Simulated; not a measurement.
Input (CCSD(T)/cc-pVQZ):

Input:
```yaml
crystal:
  periodic: [false, false, false]
  atoms:
    - {symbol: C, position_ang: [-0.15940054, 1.57954574, 0.24414693]}
    - {symbol: C, position_ang: [-0.58632340, 0.13898903, 0.30069527]}
    - {symbol: C, position_ang: [-1.82138182, -0.21804191, -0.47909186]}
    - {symbol: O, position_ang: [0.53910135, -0.76358318, -0.30400201]}
    - {symbol: C, position_ang: [1.88247956, -0.77151140, 0.31497741]}
    - {symbol: H, position_ang: [0.74693558, 1.77418607, 0.81533264]}
    - {symbol: H, position_ang: [-0.95501857, 2.17928420, 0.69004743]}
    - {symbol: H, position_ang: [-0.02907078, 1.92168892, -0.78426142]}
    - {symbol: H, position_ang: [-0.61641175, -0.25258926, 1.31557562]}
    - {symbol: H, position_ang: [-1.75598714, 0.11900883, -1.51622686]}
    - {symbol: H, position_ang: [-2.02295121, -1.28766876, -0.44864277]}
    - {symbol: H, position_ang: [-2.66894606, 0.29743958, -0.02481147]}
    - {symbol: H, position_ang: [2.37373398, 0.18120732, 0.14188235]}
    - {symbol: H, position_ang: [2.41739053, -1.59731512, -0.14381901]}
    - {symbol: H, position_ang: [1.71769010, -0.95733920, 1.37092998]}
    - {symbol: H, position_ang: [0.58758162, -0.64312596, -1.26835686]}
basis:
  gaussian:
    orbitals: cc-pVQZ
total_charge: 1
magnetization: {spin_polarized: false}
correlation: {method: ccsd_t, electrons: outside_noble_gas}
```

Output:

```
Functional definition: HF
integrals: 21.45 GiB planned
3491 factors; integrals over basis functions are off by at most 1.0e-3 eV
7.56 GiB of device memory are held for the factors and their scratch space
mean field: 7.03 GiB planned
mean field evaluation 1: about -6322.7343 eV, gradient 5.0e1 eV
mean field evaluation 2: about -6322.8755 eV, gradient 5.0e1 eV
mean field evaluation 4: about -6328.7418 eV, gradient 5.1e0 eV
mean field evaluation 8: about -6328.8186 eV, gradient 3.0e-1 eV
mean field evaluation 16: about -6327.6564 eV, gradient 2.2e1 eV
mean field -6328.81903464 eV, -232.5798096954 hartree, gradient 4.6e-6 eV, S^2 0.000000; 0 other end points of the search recorded, 0 dependent functions left out
5 core orbitals not correlated
reference -6328.81903464 eV, -232.5798096954 hartree; 16, 16 occupied and 584, 584 virtual orbitals, 3491 factors
second order -27.20911217 eV of doubles, -0.00000000 eV of singles
coupled cluster: 47.46 GiB planned
cycle   1  -27.66112387 eV  change   -4.5e-1 eV  update   9.7e-2
cycle   2  -28.29643867 eV  change   -6.4e-1 eV  update   2.7e-2
cycle   3  -28.40710805 eV  change   -1.1e-1 eV  update   1.2e-2
cycle   4  -28.39824427 eV  change    8.9e-3 eV  update   2.5e-3
cycle   5  -28.39914483 eV  change   -9.0e-4 eV  update   1.1e-3
cycle   6  -28.39953111 eV  change   -3.9e-4 eV  update   3.4e-4
cycle   7  -28.39928614 eV  change    2.4e-4 eV  update   1.4e-4
cycle   8  -28.39926528 eV  change    2.1e-5 eV  update   5.1e-5
cycle   9  -28.39929238 eV  change   -2.7e-5 eV  update   1.6e-5
perturbative correction -1.09394325 eV, -0.0402016731 hartree
Total energy: -6358.31227027 eV, -233.6636661136 hartree
```

It need not be the lowest isomer of its formula.
